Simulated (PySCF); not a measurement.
SMILES C=[CH][Sn]([NH2])([NH2])[N](C)C, GFN2-xTB optimised geometry.

```
21

C     -1.93    -0.87    -2.46
C     -1.07    -1.46    -1.65
Sn    -0.08    -0.44     0.00
N     -0.69     1.54     0.00
N      1.99    -0.44     0.00
N     -0.51    -1.42     1.79
C      0.12    -0.89     2.97
C     -1.91    -1.68     2.04
H     -2.40    -1.41    -3.27
H     -2.21     0.16    -2.35
H     -0.81    -2.50    -1.78
H     -0.30     2.05    -0.78
H     -0.37     2.02     0.83
H      2.37    -1.31     0.34
H      2.39    -0.30    -0.92
H      0.09    -1.65     3.75
H      1.16    -0.65     2.75
H     -0.38     0.01     3.35
H     -2.39    -2.05     1.13
H     -2.46    -0.79     2.38
H     -1.99    -2.45     2.81
```

Density from CAM-B3LYP/def2-SVP, def2 effective core potentials past Kr (PySCF 2.14.0) at that geometry. The core electrons that the potentials of Sn replace are not part of the density.

Minimum of the electron density along straight lines between bonded atoms, close to the bond critical point (lines longer than 1.1 times the sum of covalent radii, or with two minima, are not listed):

```csv
bond,length / Å,ρ at the minimum / e bohr⁻³,∇²ρ there / e bohr⁻⁵,position (fraction from the first atom)
C1–C2,1.317,0.350,-0.96,0.50
C2–Sn3,2.177,0.098,0.15,0.50
Sn3–N4,2.072,0.102,0.36,0.50
Sn3–N5,2.070,0.102,0.37,0.50
Sn3–N6,2.084,0.101,0.35,0.50
N6–C7,1.443,0.277,-0.80,0.60
N6–C8,1.444,0.277,-0.80,0.60
C1–H9,1.082,0.281,-1.09,0.64
C1–H10,1.077,0.286,-1.13,0.64
C2–H11,1.081,0.280,-1.06,0.64
N4–H12,1.013,0.327,-1.48,0.76
N4–H13,1.014,0.327,-1.49,0.76
N5–H14,1.013,0.328,-1.49,0.76
N5–H15,1.013,0.328,-1.49,0.76
C7–H16,1.093,0.277,-1.03,0.63
C7–H17,1.087,0.282,-1.08,0.63
C7–H18,1.097,0.275,-1.00,0.62
C8–H19,1.088,0.281,-1.06,0.63
C8–H20,1.096,0.276,-1.01,0.63
C8–H21,1.093,0.278,-1.03,0.63
```
